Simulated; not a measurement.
`PSC=[Se]` + HCl → `ClC=[Se]` + `PS`  (substitution at a C–S bond)

Isolated molecules relaxed with PBE0-D4/def2-TZVP; ΔE leaves out vibrations. CCSD(T)/CBS adds triple-zeta CCSD(T) − MP2 to the extrapolated MP2 energy (def2 sets, frozen cores). This one scheme is used for every species. Functionals use def2-TZVPP. For Se outer-core shells are correlated without core-valence functions, which leaves a few kJ/mol of doubt a bond. Scalar relativity is left out up to krypton. One conformer a species, not always the lowest.

```json
{"level": "revPBE-D4", "ΔE (eV)": "0.50"}
{"level": "r2SCANh-D4", "ΔE (eV)": "0.49"}
{"level": "LC-ωPBE", "ΔE (eV)": "0.39"}
{"level": "CCSD/def2-SVP", "ΔE (eV)": "0.39"}
```

(1) What does CCSD(T)/CBS give? (An estimate is asked.)

Largest T1 diagnostic among the species: 0.017.

Results:

(1) The program gave: +0.45 eV. The listed levels differ from it by 0.05, 0.04, -0.06, -0.06 eV.

In def2-TZVPP, CCSD(T) changes the Hartree–Fock value by +0.08 eV (the triples alone add +0.03 eV) and MP2 changes it by +0.13 eV. Leaving LDA and LC-ωPBE aside and taking each functional with its dispersion term where it has one, the values, not all of them listed here, spread over 0.10 eV, from ωB97X-V to revPBE-D4. LDA lies +0.07 eV from PBE without D4. The D4 term adds +0.07 eV with B3LYP and +0.04 eV with PBE0; it sums over pairs of atoms, weighted by their polarisabilities, and B3LYP, whose exchange is more repulsive, gets the larger term.

B3LYP here is the variant with VWN-RPA as its local correlation; programs differ in this.

CCSD(T)/CBS has its own doubt, a few kJ/mol and more with outer-core shells, so smaller differences from it don't rank the levels.

Wall times of runs on species here (2 to 7 atoms): CCSD(T)/def2-SVP single point (4 runs), 0.1 to 7 s each; PBE-D4/def2-TZVPP single point (4 runs), 0.25 to 4.1 s each; LC-wPBE/def2-TZVPP single point (3 runs), 1.1 to 4.5 s each; r2SCANh-D4/def2-TZVPP single point (4 runs), 0.6 to 9.5 s each; PBE0-D4/def2-TZVP relaxation (4 runs), 0.65 to 50 s each; PBE0-D4/def2-TZVP vibrational analysis (4 runs), 1.5 s to 3.2 min each. They ran on 2 threads of Arm Neoverse V1 (where recorded). Some hosts were shared, so the times are rough. The program was a development build.
